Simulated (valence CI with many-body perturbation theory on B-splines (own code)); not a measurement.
Rn XXIII: what the settings do

Calculated by valence CI with perturbative core correlation (CI+MBPT): four valence electrons over a frozen Dirac-Fock core [Kr] 4d10 4f14, a basis of 6 s, 6 p, 5 d, 3 f, 1 g functions for each j, with the one-electron correlation potential Σ1 (screened to all orders), the two-electron term Σ2, the three-electron term Σ3, Breit, model QED; selected single and double excitations, second order for the rest, scaled by the run's own slope (own B-spline code, finite nucleus).

No measured levels were compared; by estimate levels hold to about 250 cm⁻¹ or 0.2 % of their energy and the worst to 1 %, as in measured heavy ions of charge 2 to 7. The list stops below the first excitations out of the core.

The reference run has the lowest level (5s^2 5p1/2^2) J=0 and an ionisation energy of 630.573 eV. Its largest variational space holds 6116 state functions.

Levels are named by their leading jj configuration (3d3/2^4 stands for four electrons in 3d with j = 3/2), which in mixed levels can hold well under half, so a name can repeat and another be missing.

Changed runs:
A. averaging of valence orbitals over low configurations on → off
B. selection threshold (hartree) 2e-08 → 2e-07
C. size limit of the variational space 10000 → 1500; box radius (bohr) 6.4925 → 2.85; second order for the rest on → off
D. cutoff of virtual states (hartree) 14792 → 112.67 (bad on purpose)

Excitation energies of the reference run in cm⁻¹, and shifts in cm⁻¹:

| Level | Reference | A | B | C | D |
| --- | --- | --- | --- | --- | --- |
| (5s^2 5p1/2 5p3/2) J=1 | 322054 | +2.3 | -0.5 | +39 | -304 |
| (5s^2 5p1/2 5p3/2) J=2 | 340304 | +2.8 | -0.7 | +203 | -295 |
| (5s^2 5p3/2^2) J=2 | 676695 | +3.9 | -0.5 | +138 | -593 |
| (5s^2 5p3/2^2) J=0 | 716570 | +1.8 | +0.2 | +11 | -576 |
| (5s 5p1/2^2 5p3/2) J=2 | 752537 | +6.1 | 0 | +301 | -142 |
| Ionisation energy (eV) | 630.573 | +0.00087 | 0 | +0.0039 | -0.186 |

Run times: 5 timed runs behind this needed 31 to 44 s of wall time each (median 43 s), on one thread of Intel Xeon 6975P-C (Granite Rapids). The hosts were shared with other jobs.
